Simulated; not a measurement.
Rn+, configuration [Hg] 6p5 (the NIST ground configuration).

All-electron calculation, scalar-relativistic Kohn-Sham, SOGGA, spin-unpolarised, spherical densities, finite nucleus; Fermi nuclear charge, rms radius 5.6915 fm. Program: a radial shooting solver on a logarithmic mesh with Libxc functionals.

Energy parts (Ry):
| part | energy |
|---|---|
| total | -47080.4735 |
| kinetic | 53942.9315 |
| electron-nucleus | -118041.2361 |
| Hartree | 17842.7260 |
| exchange-correlation | -824.8949 |

Orbitals (lengths in bohr, moments of r in powers of bohr; r(90%) holds 90 % of the orbital's charge):
| orbital | occ. | eigenvalue (Ry) | r(90%) |
|---|---|---|---|
| 1s | 2 | -7241.687 | 0.0277 |
| 2s | 2 | -1319.419 | 0.0986 |
| 2p | 6 | -1119.587 | 0.0948 |
| 3s | 2 | -324.1048 | 0.240 |
| 3p | 6 | -267.5690 | 0.248 |
| 3d | 10 | -213.2353 | 0.233 |
| 4s | 2 | -77.75824 | 0.511 |
| 4p | 6 | -59.23679 | 0.552 |
| 4d | 10 | -38.84520 | 0.592 |
| 4f | 14 | -16.61438 | 0.639 |
| 5s | 2 | -15.48791 | 1.09 |
| 5p | 6 | -10.07398 | 1.25 |
| 5d | 10 | -4.08194 | 1.59 |
| 6s | 2 | -2.25803 | 2.64 |
| 6p | 5 | -1.16868 | 3.43 |
| 7s | 0 | -0.40745 | 6.96 |

The highest occupied level is 6p at -15.901 eV. The density falls to 0.001 e/bohr^3 at r = 4.26 bohr. The electron density at the nucleus is 4.088e+06 e/bohr^3 (large components only). Summed over all electrons, <r^2> = 64.72 bohr^2, which gives a Langevin (diamagnetic) susceptibility term of -51.3 x 10^-6 cm^3/mol. For comparison, the ionisation energy in NIST's Atomic Spectra Database is 19.0 eV (theoretical). In exact Kohn-Sham theory the highest level is minus the ionisation energy, but local and semilocal functionals leave it too shallow, through self-interaction and a potential that decays too fast; potentials with the right tail come closer.

Run on one thread of a shared host, so times are rough (Arm Neoverse N1): 0.22 s of CPU time, 0.22 s wall, 15 iterations on 2398 mesh points.

Beside tabulated values, note that spin-unpolarised runs miss the spin-polarisation part of the exchange energy of open shells, and scalar-relativistic runs lack spin-orbit coupling.
